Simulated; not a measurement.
The gradient vanishes at this geometry of PH5.

```xyz
6

P      0.0000     0.0000    -0.0776
H      0.0000     0.0000     1.3468
H      1.4932     0.0000    -0.3173
H      0.0000     1.4932    -0.3173
H     -1.4932     0.0000    -0.3173
H      0.0000    -1.4932    -0.3173
```
Charge 0, spin multiplicity 1.

**Question.** A frequency calculation with PBE0/6-31G, restricted follows. What does it show?

**Answer.** First-order saddle, 175i cm⁻¹. Modes (cm⁻¹): 175i, 988, 996, 996, 1303, 1303, 1576, 1587, 1802, 1802, 2031, 2454. The lowest imaginary mode moves mainly H4, H3, H6, H5. Stepping along it and relaxing lowers the energy by 1.09 kcal/mol: the bonds are kept, as the stereoisomer [H][P@TB12]([H])([H])([H])[H], in a shape that is trigonal bipyramidal (that point against this one: H–P 1.46/1.55 against 1.42/1.51 Å; sorted bond angles differing by up to 42°), and the point group is then D3h (minimum). Another start of this set ends 63.3 kcal/mol lower than the final point (H3P + H2, closest contact P···H 3.36 Å; Cs).
